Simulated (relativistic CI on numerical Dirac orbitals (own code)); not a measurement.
Radial parameters of Ra⁵⁴⁺

These numbers are calculated, not measured: Dirac-Coulomb-Breit CI, separate exchange-only KLI orbitals for each configuration, a model potential for QED, unscaled Slater integrals (own radial code, finite nucleus).

Slater integrals F^k, G^k are unscaled and averaged over j, outside the closed core [Ar] 3d10; ζ comes from projecting the Hamiltonian with its Breit term on Σ l·s of the shell.

- 4s2 4p4: F^2(4p,4p) = 315240, ζ(4p) = 1.2968e+06 cm⁻¹; <r>(4p) = 0.3197, <r^2>(4p) = 0.1161 (bohr units).
- 4s 4p5: G^1(4s,4p) = 412530, ζ(4p) = 1.2962e+06 cm⁻¹; <r>(4s) = 0.3093, <r^2>(4s) = 0.1078, <r>(4p) = 0.3198, <r^2>(4p) = 0.1161 (bohr units).
- 4s2 4p3 4d: F^2(4p,4p) = 315190, ζ(4p) = 1.2981e+06, F^2(4p,4d) = 311900, G^1(4p,4d) = 382210, G^3(4p,4d) = 245970, ζ(4d) = 160490 cm⁻¹; <r>(4p) = 0.3198, <r^2>(4p) = 0.1161, <r>(4d) = 0.3171, <r^2>(4d) = 0.1152 (bohr units).

Averages of the first 10 configurations, taken without configuration mixing, which lowers the lowest level and can move excited configurations by several eV; other configurations of the list can lie among them:

| Configuration | Parity | States | Average energy above the lowest level (eV) |
| --- | --- | --- | --- |
| 4s2 4p4 | even | 15 | 164.8 |
| 4s 4p5 | odd | 12 | 476.5 |
| 4s2 4p3 4d | odd | 200 | 486.0 |
| 4p6 | even | 1 | 802.3 |
| 4s2 4p3 4f | even | 280 | 751.4 |
| 4s 4p4 4d | even | 300 | 791.5 |
| 4s 4p4 4f | odd | 420 | 1057.2 |
| 4s2 4p2 4d 4f | odd | 2100 | 1073.7 |
| 4p5 4d | odd | 60 | 1111.2 |
| 4s 4p3 4d2 | odd | 1800 | 1110.7 |

Cost: the run behind this needed 3.9 s of wall time on one thread of Arm Neoverse N1. The host was shared with other jobs.
